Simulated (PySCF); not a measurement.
Which level of theory gave which numbers?

Species: Ga(NCMe)Et3, C8H18GaN.
Cartesian coordinates in Å at the PBE0-D3(BJ)/def2-SVP level; atoms count from 1:
```
atom  x, y, z in Å
Ga1    0.011   -0.018   -0.945
N2    -0.023    0.029    1.247
C3    -0.045    0.055    2.399
C4    -0.070    0.086    3.846
H5     0.580    0.894    4.214
H6     0.290   -0.873    4.246
H7    -1.096    0.261    4.199
C8     1.977    0.253   -1.178
C9     2.844   -0.877   -0.634
H10    2.263    1.215   -0.717
H11    2.164    0.385   -2.260
H12    3.925   -0.709   -0.791
H13    2.700   -1.014    0.452
H14    2.598   -1.843   -1.104
C15   -1.210    1.537   -1.244
C16   -0.682    2.871   -0.727
H17   -2.193    1.311   -0.796
H18   -1.397    1.603   -2.332
H19   -1.372    3.713   -0.913
H20   -0.501    2.844    0.362
H21    0.281    3.138   -1.194
C22   -0.723   -1.866   -1.149
C23   -2.142   -2.048   -0.621
H24   -0.035   -2.577   -0.658
H25   -0.686   -2.124   -2.223
H26   -2.518   -3.081   -0.733
H27   -2.215   -1.797    0.451
H28   -2.857   -1.390   -1.143
```

The closed-shell ground state was solved 3 times with PySCF (density fitting, gas phase), always in the pcSseg-1 (pcSseg-2 on Ga) basis (306 functions), with these functionals: B3LYP, PBE and PBE0. Relativistic effects, spin–orbit coupling among them, are left out although an element past zinc is present.

```json
{"row": "P", "total energy (Eh)": "-2294.5702", "HOMO (eV)": "-6.09", "LUMO (eV)": "-0.33", "dipole (D)": "6.75"}
{"row": "Q", "total energy (Eh)": "-2295.3569", "HOMO (eV)": "-5.87", "LUMO (eV)": "-0.60", "dipole (D)": "6.71"}
{"row": "R", "total energy (Eh)": "-2294.4855", "HOMO (eV)": "-4.92", "LUMO (eV)": "-1.39", "dipole (D)": "6.52"}
```

Q: Which functional belongs to which row?

A: P = PBE0, Q = B3LYP, R = PBE. By rising HOMO–LUMO gap: PBE (GGA) 3.53 eV; B3LYP (global hybrid, 20 % exact exchange) 5.27 eV; PBE0 (global hybrid, 25 % exact exchange) 5.76 eV. Total energies of different functionals aren't bounds to one another; each is stationary for its own functional.

One conformer stands for the species.

Wall-clock times with 28 atoms in the input: B3LYP/pcSseg-1 Ga:pcSseg-2 NMR shielding, 40 s; PBE/pcSseg-1 Ga:pcSseg-2 NMR shielding, 48 s; PBE0/pcSseg-1 Ga:pcSseg-2 NMR shielding, 54 s. They ran on 2 threads of Intel Xeon 6975P-C. The times give a sense of scale, and aren't a controlled comparison. The hosts were shared with other jobs.
